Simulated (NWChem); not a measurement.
Species: hexafluoroisopropanol (C$_{3}$H$_{2}$F$_{6}$O); SMILES OC(C(F)(F)F)C(F)(F)F

```xyz
12

O      1.8746    -0.0760    -0.0470
C      0.5561    -0.0145    -0.5072
C     -0.1468    -1.3005    -0.0388
F      0.4123    -2.3679    -0.6416
F     -0.0540    -1.4710     1.2889
F     -1.4553    -1.2656    -0.3758
C     -0.1377     1.2749    -0.0208
F     -1.3106     1.4791    -0.6453
F      0.6823     2.3234    -0.3222
F     -0.3465     1.2916     1.3044
H      2.3126     0.7540    -0.3136
H      0.4658    -0.0053    -1.6214
```
Atoms are numbered in this order, from 1.

Computed with NWChem. Pople sets run with spherical d functions. All runs use the structure optimised with PBE-D3(BJ)/def2-SVP. Not confirmed as a minimum by frequencies. Atomic charges in e: unrestrained fits to the electrostatic potential beside Mulliken populations; buried atoms are poorly determined by the fit.

Question: Predict the results for Hartree-Fock/6-31G*. Quantities: ESP O1; Mulliken O1; ESP C2; Mulliken C2; ESP C3; Mulliken C3; ESP F4; Mulliken F4; ESP F5; Mulliken F5; relative RMS misfit of the potential (%).

Answer: 
| Quantity | Result |
|---|---|
| ESP O1 | -0.63 |
| Mulliken O1 | -0.76 |
| ESP C2 | 0.08 |
| Mulliken C2 | -0.09 |
| ESP C3 | 0.87 |
| Mulliken C3 | 1.32 |
| ESP F4 | -0.26 |
| Mulliken F4 | -0.42 |
| ESP F5 | -0.26 |
| Mulliken F5 | -0.40 |
| relative RMS misfit of the potential (%) | 18 |
